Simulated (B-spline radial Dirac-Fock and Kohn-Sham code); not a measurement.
# Scattering functions of Ir⁷⁺

System: the Ir⁷⁺ ion, configuration [Xe] 4f14 5d2, inside a Watson sphere of charge -7 and radius 1.6 Å (a model of the Madelung potential; inside it an electron's potential energy is raised by 63.0 eV).

The run's input, task.json:

```json
{"items": [{
  "Z": 77,
  "q": 7,
  "cfg": [[1, 0, 2], [2, 0, 2], [2, 1, 6], [3, 0, 2], [3, 1, 6], [3, 2, 10], [4, 0, 2], [4, 1, 6], [4, 2, 10], [4, 3, 14], [5, 0, 2], [5, 1, 6], [5, 2, 2]],
  "A": 193,
  "rrms": 5.4032,
  "watson": [-7, 1.6],
  "do": ["scatter"],
  "s": [0.0, 0.05, 0.1, 0.15, 0.2, 0.25, 0.3, 0.35, 0.4, 0.45, 0.5, 0.6, 0.7, 0.8, 0.9, 1.0, 1.1, 1.2, 1.4, 1.6, 1.8, 2.0, 2.5, 3.0, 3.5, 4.0, 5.0, 6.0],
  "pz": [0, 0.1, 0.2, 0.3, 0.4, 0.5, 0.6, 0.8, 1.0, 1.2, 1.4, 1.6, 1.8, 2.0, 2.5, 3.0, 4.0, 5.0, 7.0, 10.0, 15.0, 20.0, 30.0, 40.0, 60.0, 100.0],
  "hv_scatter": [1000, 2000, 8047.8, 10000, 17479.3, 30000, 100000, 200000]
}]}
```

Launch: `python xray_run.py task.json out`

Calculated with a radial atomic solver, using Dirac-Fock densities. f₀ is the Fourier transform of the spherical electron density, S the Waller-Hartree incoherent function, and s = sin θ/λ.

```tsv
s (Å⁻¹)	f₀	S
0	70.000	0.000
0.05	69.563	0.419
0.1	68.293	1.592
0.15	66.308	3.306
0.2	63.774	5.315
0.25	60.878	7.423
0.3	57.797	9.516
0.35	54.680	11.551
0.4	51.634	13.520
0.45	48.729	15.422
0.5	46.002	17.251
0.6	41.113	20.645
0.7	36.908	23.643
0.8	33.260	26.288
0.9	30.069	28.676
1	27.277	30.884
1.1	24.853	32.953
1.2	22.774	34.904
1.4	19.542	38.504
1.6	17.291	41.756
1.8	15.678	44.660
2	14.414	47.189
2.5	11.749	51.983
3	9.363	55.248
3.5	7.474	57.665
4	6.192	59.564
5	4.859	62.360
6	4.111	64.282
```

f₀ starts at the number of electrons, 70, and has fallen to half at s ≈ 0.75 Å⁻¹. The sum of ⟨r²⟩ over the electrons is 23.93 bohr².
